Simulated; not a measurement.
Reactions of BClH₄OSSi, SMILES `OB(S)[SiH2]Cl`.

Computed with an electronic-structure code on PBE0-D4/def2-TZVP structures; ΔE is electronic, products minus reactants. CBS: MP2 limit from def2 TZ/QZ plus the TZ coupled-cluster correction, frozen cores. This one scheme is used for every species. Double bonds are as drawn, so ΔE can hold a change between cis and trans. DFT in def2-TZVPP. For Se outer-core shells are correlated without core-valence functions, which leaves a few kJ/mol of doubt a bond. Scalar relativity is left out up to krypton. Each species was taken in one conformer, which may not be the lowest.

```csv
reaction,MP2/CBS(def2) (eV),r2SCAN-D4 (eV),B2PLYP (eV),CCSD(T)/CBS(def2) (eV)
`OB(S)[SiH2]Cl` + `N[SiH2][SiH2][SiH3]` → `OB(S)[SiH2][SiH3]` + `N[SiH2][SiH2]Cl`,-0.03,-0.02,-0.02,-0.03
`OB(S)[SiH2]Cl` + BH₃ → `BB(O)S` + `[SiH3]Cl`,0.02,-0.03,-0.04,0.00
`OB(S)[SiH2]Cl` → `OB(S)Cl` + `[SiH2]`,2.50,2.53,2.25,2.33
`OB(S)[SiH2]Cl` + `CCO` → `CCO[SiH2]Cl` + `OBS`,-1.41,-1.30,-1.39,-1.34
`OB(S)[SiH2]Cl` + H₂ → `OBS` + `[SiH3]Cl`,-0.39,-0.35,-0.50,-0.41
`OB(S)[SiH2]Cl` + `N[SiH3]` → `[SiH3]N[SiH2]Cl` + `OBS`,-1.05,-0.93,-1.00,-0.99
`OB(S)[SiH2]Cl` + H₂Se → `Cl[SiH2][SeH]` + `OBS`,-0.93,-0.80,-0.84,-0.84
`OB(S)[SiH2]Cl` → `OBS` + `[SiH]Cl`,1.96,1.99,1.70,1.81
`OB(S)[SiH2]Cl` + `C=CN[SiH2]Cl` → `C=CN([SiH2]Cl)[SiH2]Cl` + `OBS`,-0.92,-0.73,-0.77,-0.84
`OB(S)[SiH2]Cl` + `O/C=C/[SiH2][SiH3]` → `O/C=C/[SiH2]Cl` + `OB(S)[SiH2][SiH3]`,-0.21,-0.21,-0.20,-0.20
```

Largest T1 diagnostic: 0.014, for `OB(S)[SiH2][SiH3]`.

Wall-clock times of runs on species here (2 to 14 atoms): PBE0-D4/def2-TZVPP single point (22 runs), 0.05 to 6 s each on 2 to 4 threads, plus one NVIDIA H100 GPU for one of the runs; PBE0-D4/def2-TZVP vibrational analysis (17 runs), 0.15 s to 5.1 min each on 2 to 4 threads, plus one NVIDIA H100 GPU for one of the runs. They ran on various AMD EPYC, Arm Neoverse and Intel Xeon processors (where recorded). Some hosts and some GPUs were shared, and the program was a development build.
